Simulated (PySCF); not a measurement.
[LrH2]+ at several levels of theory

All levels use the PBE0 minimum (singlet; Lr–H 1.864 Å (×2); H–Lr–H 101.0°), basis [Lr Stuttgart RSC 1997 with ECP60, H def2-TZVP], scalar-relativistic core potentials, density fitting, no spin–orbit coupling, PySCF. For vertical energies the ionised species is a doublet (spins chosen at PBE0 and kept) and the electron-attached one a doublet. Open shells are unrestricted. Dipoles are about the centre of mass.

| level | vertical IP (eV) | vertical EA (eV) | −ε(HOMO) (eV) | gap (eV) | dipole (D) |
| --- | --- | --- | --- | --- | --- |
| PBE | 15.56 | 6.35 | 11.96 | 2.84 | 3.41 |
| r2SCAN | 15.60 | 6.40 | 12.18 | 3.48 | 3.67 |
| B3LYP | 15.67 | 6.44 | 12.93 | 4.30 | 3.68 |
| TPSSh | 15.56 | 6.26 | 12.50 | 3.95 | 3.83 |

Spin–orbit coupling, left out here, can matter for elements this heavy.

Timing: 4 timed runs behind this (inputs of 3 atoms) took 14 to 36 s of wall time each, on 4 threads (processor not recorded).
